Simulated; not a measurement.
Reactions of `C[N](C)[In]([OH])[O][SiH3]`.

Gas-phase electronic energies from the program, PBE0-D4/def2-TZVP geometries. CCSD(T)/CBS adds triple-zeta CCSD(T) − MP2 to the extrapolated MP2 energy (def2 sets, frozen cores). This one scheme is used for every species, atoms too. Functionals use def2-TZVPP. B3LYP here is the variant with VWN-RPA as its local correlation; programs differ in this. No spin–orbit coupling; open shells (•) take unrestricted orbitals. Spin–orbit coupling would lower the free atoms: a little for C, O, Si; strongly for In. def2 core potentials past Kr. Bonds to In are less sure, by a few kJ/mol each and by 10 to 20 or more in all where they break to atoms, as the def2 sets lack core-valence functions. One conformer a species, not always the lowest.

```csv
reaction,B3LYP-D4 (kcal/mol)
`C[N](C)[In]([OH])[O][SiH3]` + NH₃ → `C[N](C)[In]([NH2])[OH]` + `O[SiH3]`,10.9
`C[N](C)[In]([OH])[O][SiH3]` + HCl → `[OH][In]([Cl])[O][SiH3]` + `CNC`,-24.8
`C[N](C)[In]([OH])[O][SiH3]` + HCl → `C[N](C)[In]([OH])[Cl]` + `O[SiH3]`,-18.3
`C[N](C)[In]([OH])[O][SiH3]` + H₂O → `[OH][In]([OH])[O][SiH3]` + `CNC`,-4.0
`C[N](C)[In]([OH])[O][SiH3]` → 2 C• + 10 H• + In• + N• + 2 O• + Si•,1412.9
`C[N](C)[In]([OH])[O][SiH3]` + H₂S → `[OH][In]([SH])[O][SiH3]` + `CNC`,-21.2
`C[N](C)[In]([OH])[O][SiH3]` → `[OH][In][O][SiH3]`• + `C[N]C`•,51.2
`C[N](C)[In]([OH])[O][SiH3]` + H₂ → `C[N](C)[InH][OH]` + `O[SiH3]`,3.6
`C[N](C)[In]([OH])[O][SiH3]` + H–F → `C[N](C)[In]([OH])[F]` + `O[SiH3]`,-4.5
`C[N](C)[In]([OH])[O][SiH3]` + CH₃OH → `C[O][In]([OH])[O][SiH3]` + `CNC`,-3.1
```

Question: Give the CCSD(T)/CBS values in the same order. (Best estimate.)

Answer: The calculation gave: 10.8, -23.3, -17.1, -2.4, 1426.5, -19.8, 63.5, 5.5, -1.8, -1.7 kcal/mol.

Largest T1 diagnostic: 0.020, for `[OH][In][O][SiH3]`•.

Wall times of runs on species here (2 to 17 atoms): PBE0-D4/def2-TZVPP single point (20 runs), 0.05 to 12 s each on 2 to 4 threads, plus one NVIDIA H100 GPU for 5 of the runs; PBE0-D4/def2-TZVP vibrational analysis (15 runs), 0.15 s to 4.5 min each on 2 to 4 threads, plus one NVIDIA H100 GPU for 2 of the runs. They ran on various AMD EPYC, Arm Neoverse and Intel Xeon processors (where recorded). Some hosts and some GPUs were shared, so the times are rough. The program was a development build.
